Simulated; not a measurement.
Two isomers of CH8GeO2Si: A = `CO[SiH2][O][GeH3]`, B = `[CH3][Ge]([OH])([OH])[SiH3]`.

Calculated with an electronic-structure code (gas phase, PBE0-D4/def2-TZVP geometries, no zero-point term in ΔE). CBS: MP2 limit from def2 TZ/QZ plus the TZ coupled-cluster correction, frozen cores. Functionals use def2-TZVPP. B3LYP here is the variant with VWN-RPA as its local correlation; programs differ in this. For Ge outer-core shells are correlated without core-valence functions, which leaves a few kJ/mol of doubt a bond. Scalar relativity is left out up to krypton. Each species was taken in one conformer, which may not be the lowest.

(1) Which is lower in electronic energy at CCSD(T)/CBS, and by how much? (An estimate is asked.)

(2) Give E(B) − E(A) in kcal/mol with ωB97M-V, r2SCAN-D4, MP2/def2-TZVPP, B2PLYP, CCSD(T)/def2-TZVPP, B3LYP-D4, HF/def2-TZVPP. (Best estimate.)

Largest T1 diagnostic: 0.012.

Results:

(1) The program gave: A, by 12.5 kcal/mol.

(2) Computed: ωB97M-V 14.3, r2SCAN-D4 12.3, MP2/def2-TZVPP 12.2, B2PLYP 14.5, CCSD(T)/def2-TZVPP 12.8, B3LYP-D4 14.6, HF/def2-TZVPP 24.2. None reverses the order clearly.

In def2-TZVPP, CCSD(T) changes the Hartree–Fock value by −11.5 kcal/mol (the triples alone add −1.5 kcal/mol) and MP2 changes it by −12.0 kcal/mol. From PBE to PBE0 (25 % exact exchange), in def2-TZVPP and without D4, E(B) − E(A) moves by +2.9 kcal/mol.

Wall-clock times of runs on species here (13 atoms): PBE0-D4/def2-TZVPP single point (2 runs), 2.1 to 2.8 s each; B3LYP-D4/def2-TZVPP single point (2 runs), 2.2 to 3.1 s each; wB97M-V/def2-TZVPP single point (2 runs), 3.6 to 3.9 s each; PBE0-D4/def2-TZVP relaxation (2 runs), 31 to 54 s each. They ran on one NVIDIA H100 GPU, with 2 threads of AMD EPYC 7R13. The hosts and some GPUs were shared, so the times are rough. The program was a development build.
